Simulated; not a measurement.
A set of 12 reactions (group exchange), with CCSD(T)/CBS values in kJ/mol:

```json
{"reaction": "`B[Se]CC` + `COCC=O` → `B[Se]C=O` + `CCCOC`", "ΔE": "-14.6"}
{"reaction": "`C=C(F)[SiH2]O` + `C[SiH](O)Cl` → `O[SiH2]C[SiH](O)Cl` + `C=CF`", "ΔE": "-27.4"}
{"reaction": "`C/C=C(\\F)[SiH3]` + `FCOCF` → `FCOC(F)[SiH3]` + `C/C=C\\F`", "ΔE": "25.9"}
{"reaction": "`BSCB[SiH3]` + `[InH3]` → `[SiH3]B[CH2][InH2]` + `BS`", "ΔE": "-109.3"}
{"reaction": "`[F][Al]([F])[I]` + CH₄ → `[CH3][Al]([F])[I]` + H–F", "ΔE": "170.6"}
{"reaction": "`[Cl][GeH2][GeH3]` + `C#CCCS` → `C#CC[CH2][GeH3]` + `[SH][GeH2][Cl]`", "ΔE": "-47.1"}
{"reaction": "`[SiH3][SiH2]C[TeH]` + `C=COCC` → `C=CO[SiH2][SiH3]` + `CCC[TeH]`", "ΔE": "-92.9"}
{"reaction": "`[SiH3]NCS` + `C=C[SiH](F)OC` → `C=C[SiH](F)O[SiH3]` + `CNCS`", "ΔE": "-85.0"}
{"reaction": "`B[Se]CC` + `C=C` → `BC=C` + `CC[SeH]`", "ΔE": "78.1"}
{"reaction": "`N[Si@H](Cl)O[Si@@H](N)O` + `C=C` → `C=C[SiH](N)Cl` + `N[SiH](O)O`", "ΔE": "120.1"}
{"reaction": "`O[SiH2]O[SiH2]Cl` + `C#C[SiH](F)Cl` → `F[SiH](Cl)C#C[SiH2]Cl` + `O[SiH2]O`", "ΔE": "86.8"}
{"reaction": "`C[Te]B(O)O` + `FC(F)F` → `OB(O)[Te]C(F)(F)F` + CH₄", "ΔE": "13.6"}
```

Computed with an electronic-structure code on PBE0-D4/def2-TZVP structures; ΔE is electronic, products minus reactants. CCSD(T)/CBS adds triple-zeta CCSD(T) − MP2 to the extrapolated MP2 energy (def2 sets, frozen cores). This one scheme is used for every species. Double bonds are as drawn, so ΔE can hold a change between cis and trans. Functionals use def2-TZVPP. B3LYP here is the variant with VWN-RPA as its local correlation; programs differ in this. Elements past krypton have def2 core potentials. For Ge, I, In, Se, Te outer-core shells are correlated without core-valence functions, which leaves a few kJ/mol of doubt a bond. Scalar relativity is left out up to krypton. One conformer a species, not always the lowest.

(1) Give the mean, mean absolute and largest difference (level minus CCSD(T)/CBS, kJ/mol) for: PBE0-D4, B3LYP-D4, B2PLYP, PBE, B3LYP, MP2/def2-TZVPP, SCS-MP2/def2-TZVPP, CCSD/def2-TZVPP, CCSD(T)/def2-TZVPP, HF/def2-QZVPP, MP2/def2-QZVPP, HF/CBS(def2), MP2/CBS(def2), CCSD/CBS(def2). (Estimate.)

The largest T1 diagnostic in the set is 0.016, for `B[Se]C=O` (customary mark 0.02).

CCSD(T)/CBS is a level of theory with its own doubt, and the functionals carry their triple-zeta basis error, so these figures describe this set and don't rank the functionals.

Answers

(1) The program gave:
```csv
level,mean,mean absolute,largest
PBE0-D4,0.0,6.2,15.2
B3LYP-D4,2.0,6.0,24.4
B2PLYP,0.9,4.5,16.8
PBE,-1.9,9.5,-17.5
B3LYP,1.2,7.3,25.7
MP2/def2-TZVPP,-0.8,2.7,6.1
SCS-MP2/def2-TZVPP,0.9,3.7,8.9
CCSD/def2-TZVPP,1.6,3.4,13.5
CCSD(T)/def2-TZVPP,0.5,1.4,6.2
HF/def2-QZVPP,7.8,17.2,54.2
MP2/def2-QZVPP,-0.9,2.7,-6.5
HF/CBS(def2),7.8,17.3,54.2
MP2/CBS(def2),-1.2,2.7,-9.0
CCSD/CBS(def2),1.1,2.8,7.3
```

Wall times of runs on species here (2 to 15 atoms): PBE0-D4/def2-TZVPP single point (45 runs), 0.15 to 8.5 s each on 2 to 4 threads, plus one NVIDIA H100 GPU for 7 of the runs; CCSD(T)/def2-QZVPP single point (8 runs), 0.75 s to 2.8 min each on 2 to 4 threads, plus one NVIDIA H100 GPU for 3 of the runs; PBE0-D4/def2-TZVP relaxation (45 runs), 0.76 s to 2.5 min each on 2 to 4 threads, plus one NVIDIA H100 GPU for 7 of the runs; PBE0-D4/def2-TZVP vibrational analysis (32 runs), 1.2 s to 4.7 min each on 2 to 4 threads, plus one NVIDIA H100 GPU for 2 of the runs. They ran on various AMD EPYC, Arm Neoverse and Intel Xeon processors (where recorded). Some hosts and some GPUs were shared with other jobs. The program was a development build.
